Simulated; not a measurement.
Consider the formal exchange of groups at a C–C bond: `CC[CH](C)[AlH2]` + `[F][ZnH]` → `C[CH2][Zn][F]` + `C[CH2][AlH2]`.

Isolated molecules relaxed with PBE0-D4/def2-TZVP; ΔE leaves out vibrations. CCSD(T)/CBS adds triple-zeta CCSD(T) − MP2 to the extrapolated MP2 energy (def2 sets, frozen cores). DFT in def2-TZVPP. Scalar relativity is left out up to krypton. One conformer a species, not always the lowest.

`CC[CH](C)[AlH2]`:

Cartesian coordinates in Å:
```
C 0.585 -0.882 1.664
C 0.921 0.020 0.487
C -0.067 -0.137 -0.669
C 0.259 0.812 -1.821
Al -1.877 0.120 0.073
H 0.553 -1.933 1.363
H 1.305 -0.787 2.479
H -0.397 -0.635 2.097
H 1.944 -0.190 0.145
H 0.927 1.064 0.823
H 0.003 -1.170 -1.038
H -0.393 0.658 -2.685
H 0.161 1.860 -1.519
H 1.291 0.678 -2.169
H -2.165 1.458 0.891
H -3.053 -0.936 -0.120
```

`[F][ZnH]`:

Cartesian coordinates in Å:
```
F 0.185 -0.180 1.649
Zn -0.009 0.009 -0.080
H -0.176 0.172 -1.569
```

`C[CH2][Zn][F]`:

```xyz
9

C     0.174    0.488    1.031
C    -0.588   -0.241   -0.073
Zn    0.408   -0.552   -1.694
F     1.314   -0.838   -3.172
H     0.508    1.479    0.714
H    -0.454    0.628    1.916
H     1.061   -0.064    1.350
H    -0.937   -1.216    0.281
H    -1.487    0.318   -0.352
```

`C[CH2][AlH2]`:

Cartesian coordinates in Å:
```
C -0.088 0.395 -1.270
C -0.027 -0.625 -0.134
Al 0.132 0.082 1.685
H -0.177 -0.083 -2.251
H 0.805 1.024 -1.296
H -0.942 1.070 -1.161
H 0.812 -1.318 -0.288
H -0.913 -1.275 -0.155
H 0.190 -0.919 2.921
H 0.207 1.650 1.950
```

| level | ΔE (eV) |
| --- | --- |
| PBE-D4 | -0.22 |
| PBE0-D4 | -0.18 |
| ωB97X-V | -0.16 |
| r2SCAN | -0.23 |
| PBE0 | -0.25 |
| CCSD(T)/def2-TZVPP | -0.18 |
| MP2/def2-QZVPP | -0.24 |
| HF/CBS(def2) | -0.19 |

(1) What does CCSD(T)/CBS give? (An estimate is asked.)

Largest T1 diagnostic among the species: 0.018.

## Answers

(1) The program gave: -0.21 eV. The listed levels differ from it by -0.01, 0.03, 0.05, -0.02, -0.04, 0.03, -0.03, 0.02 eV.

The D4 term adds +0.11 eV with B3LYP and +0.06 eV with PBE0; it sums over pairs of atoms, weighted by their polarisabilities, and B3LYP, whose exchange is more repulsive, gets the larger term. From PBE to PBE0 (25 % exact exchange), in def2-TZVPP and without D4, ΔE moves by +0.05 eV.

B3LYP here is the variant with VWN-RPA as its local correlation; programs differ in this.

Wall-clock times of runs on species here (3 to 16 atoms): PBE-D4/def2-TZVPP single point (4 runs), 0.86 to 4.2 s each; PBE0-D4/def2-TZVPP single point (4 runs), 0.81 to 7 s each; wB97X-V/def2-TZVPP single point (4 runs), 2 to 11 s each; MP2/def2-QZVPP single point (2 runs), 12 to 50 s each; PBE0-D4/def2-TZVP vibrational analysis (3 runs), 9.5 to 99 s each; CCSD(T)/def2-TZVPP single point (2 runs), 18 s to 11 min each. They ran on 2 to 4 threads of various AMD EPYC, Arm Neoverse and Intel Xeon processors (where recorded). Some hosts were shared with other jobs. The program was a development build.
